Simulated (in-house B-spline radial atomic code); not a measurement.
Response and correlation along the 4-electron series, closed shell [He] 2s2; the second-order energy is extrapolated in partial waves. Computed with a B-spline radial code for spherical atoms: relativistic RPA and second-order many-body perturbation theory on Dirac-Hartree-Fock.

For ions that NIST doesn't list, the configuration is carried over from the isoelectronic series.

| ion | Z | dipole polarisability (bohr³) | quadrupole polarisability (bohr⁵) | ratio of RPA to uncoupled dipole | second order correlation energy (Eh) | C6 of two such ions (Eh bohr⁶) |
| --- | --- | --- | --- | --- | --- | --- |
| Cf94+ | 98 | 5.731e-05 | 1.3373e-08 | 1.6328 | -0.31765 | 5.6713e-08 |
| Es95+ | 99 | 5.4362e-05 | 1.2207e-08 | 1.6413 | -0.31947 | 5.1484e-08 |
| Fm96+ | 100 | 5.1655e-05 | 1.1144e-08 | 1.6515 | -0.3215 | 4.6755e-08 |
| Md97+ | 101 | 4.9084e-05 | 1.0172e-08 | 1.6619 | -0.32363 | 4.2455e-08 |
| No98+ | 102 | 4.669e-05 | 9.2835e-09 | 1.6735 | -0.32592 | 3.8556e-08 |
| Lr99+ | 103 | 4.4546e-05 | 8.4728e-09 | 1.688 | -0.32854 | 3.5035e-08 |
| Rf100+ | 104 | 4.2488e-05 | 7.7308e-09 | 1.7027 | -0.33126 | 3.1826e-08 |
| Db101+ | 105 | 4.0591e-05 | 7.0523e-09 | 1.7193 | -0.33422 | 2.8915e-08 |
| Sg102+ | 106 | 3.8852e-05 | 6.4319e-09 | 1.7383 | -0.33746 | 2.6275e-08 |
| Bh103+ | 107 | ? | ? | ? | ? | ? |
| Hs104+ | 108 | 3.5814e-05 | 5.3451e-09 | 1.7844 | -0.34488 | 2.1702e-08 |
| Mt105+ | 109 | ? | ? | ? | ? | ? |
| Ds106+ | 110 | 3.3691e-05 | 4.4381e-09 | 1.8558 | -0.35463 | 1.7973e-08 |
| Rg107+ | 111 | 3.2788e-05 | 4.0408e-09 | 1.8978 | -0.36007 | 1.6348e-08 |
| Cn108+ | 112 | ? | ? | ? | ? | ? |
| Fl110+ | 114 | 3.1736e-05 | 3.0421e-09 | 2.1012 | -0.38169 | 1.2302e-08 |
| Mc111+ | 115 | 3.1998e-05 | 2.764e-09 | 2.2057 | -0.39092 | 1.1145e-08 |
| Lv112+ | 116 | 3.2935e-05 | 2.5103e-09 | 2.3516 | -0.40203 | 1.0018e-08 |
| Ts113+ | 117 | 3.4623e-05 | 2.2781e-09 | 2.551 | -0.41489 | 8.8037e-09 |
| Og114+ | 118 | 3.7678e-05 | 2.0659e-09 | 2.8479 | -0.43033 | 7.1247e-09 |

Task: Fill in the row of Bh103+.

Result: dipole polarisability (bohr³): 3.7271e-05; quadrupole polarisability (bohr⁵): 5.8645e-09; ratio of RPA to uncoupled dipole: 1.7601; second order correlation energy (Eh): -0.34102; C6 of two such ions (Eh bohr⁶): 2.3879e-08.

Task: Fill in the row of Mt105+.

Result: dipole polarisability (bohr³): 3.4686e-05; quadrupole polarisability (bohr⁵): 4.8717e-09; ratio of RPA to uncoupled dipole: 1.8178; second order correlation energy (Eh): -0.34956; C6 of two such ions (Eh bohr⁶): 1.975e-08.

Task: Fill in the row of Cn108+.

Result: dipole polarisability (bohr³): 3.2167e-05; quadrupole polarisability (bohr⁵): 3.6778e-09; ratio of RPA to uncoupled dipole: 1.9515; second order correlation energy (Eh): -0.36638; C6 of two such ions (Eh bohr⁶): 1.4878e-08.

Task: How fast does the dipole polarisability fall along the series?

Result: From 5.731e-05 to 3.768e-05 bohr³; a fit of its logarithm against log Z from Z = 98 to 118 has slope -2.92.

Time and hardware: 20 timed runs behind this took 0.2 to 0.8 s of wall time each (median 0.3 s), on one thread (processor not recorded).
